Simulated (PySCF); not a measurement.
Changes within a family of molecules, several properties at once.

PySCF, CAM-B3LYP/def2-SVPD, density fitting, gas phase; each molecule at its own PBE0-D3(BJ)/def2-SVP geometry, one conformer. Singlet excitations by full TDDFT with frozen cores and triplets by Tamm–Dancoff TDDFT. 

Reference: `[CH3][In]([CH3])[CH3]`, with HOMO energy -8.37 eV, LUMO energy -0.06 eV, lowest singlet excitation 4.85 eV, lowest triplet excitation 4.59 eV, mean polarisability 76.5 au and dipole moment 0.01 D.

Changes against it:

```tsv
molecule	change	Δ HOMO energy (eV)	Δ LUMO energy (eV)	Δ lowest singlet excitation (eV)	Δ lowest triplet excitation (eV)	Δ mean polarisability (au)	Δ dipole moment (D)
[OH][In]([OH])[OH]	ligand (all three): Me to OH	-2.01	-1.31	+0.43	+0.27	-30.5	+0.03
[Br][In]([Br])[Br]	ligand (all three): Me to Br	-1.69	-2.28	-0.32	-0.41	+26.4	+0.08
N#[C][In]([C]#N)[C]#N	ligand (all three): Me to CN	-3.75	-3.10	+0.79	+0.55	-5.6	+0.04
[NH2][In]([NH2])[NH2]	ligand (all three): Me to NH2	+0.06	-0.30	+0.08	-0.31	-14.4	+2.88
[H][In]([H])[H]	ligand (all three): Me to H	-1.16	-1.04	+0.02	-0.15	-35.1	0.00
```

Rows whose labels were lost:

```csv
row,Δ HOMO energy (eV),Δ LUMO energy (eV),Δ lowest singlet excitation (eV),Δ lowest triplet excitation (eV),Δ mean polarisability (au),Δ dipole moment (D)
P,+0.18,-1.54,-1.45,-1.67,+67.3,+0.03
Q,-2.54,-2.34,+0.24,+0.14,-0.1,+0.06
R,-4.56,-2.76,+1.39,+0.97,-47.1,+0.06
```

Problem. Which row belongs to which of `[F][In]([F])[F]` (ligand (all three): Me to F), `[Cl][In]([Cl])[Cl]` (ligand (all three): Me to Cl) and `[SiH3][In]([SiH3])[SiH3]` (ligand (all three): Me to SiH3)?

Solution. P = `[SiH3][In]([SiH3])[SiH3]`, Q = `[Cl][In]([Cl])[Cl]` and R = `[F][In]([F])[F]`. P and Q are told apart most clearly by the mean polarisability (+67.3 against -0.1 au); P and R are told apart most clearly by the mean polarisability (+67.3 against -47.1 au); Q and R are told apart most clearly by the mean polarisability (-0.1 against -47.1 au).

Problem. Which row has the smallest HOMO–LUMO gap and which the largest, and does the HOMO or the LUMO shift more there?

Solution. Smallest, counted from the reference: P, -1.72 eV (HOMO +0.18, LUMO -1.54), the larger shift being that of the LUMO. Largest: R, +1.80 eV (HOMO -4.56, LUMO -2.76), the larger shift being that of the HOMO.

Problem. Fit a straight line for the change of the lowest singlet excitation against that of the lowest triplet excitation over the labelled rows, and test it on P, Q and R.

Solution. Over the 5 labelled rows the slope is 1 eV/eV, the intercept +0.21 eV, r = 0.96 and the standard error 0.13 eV. P: predicted -1.47, computed -1.45 eV; Q: predicted +0.35, computed +0.24 eV; R: predicted +1.18, computed +1.39 eV. The mean miss is 0.11 eV, against 0.96 eV for guessing the labelled rows' mean: the line carries over to these rows.

Run times: 9 timed runs behind this (TDDFT CAM-B3LYP/def2-SVPD; inputs of 4 to 13 atoms) took 3.2 s to 2.3 min of wall time each (median 57 s), on one thread of AMD EPYC 7B13 or Arm Neoverse V1 (where recorded). Some hosts were shared with other jobs, which can slow a run.
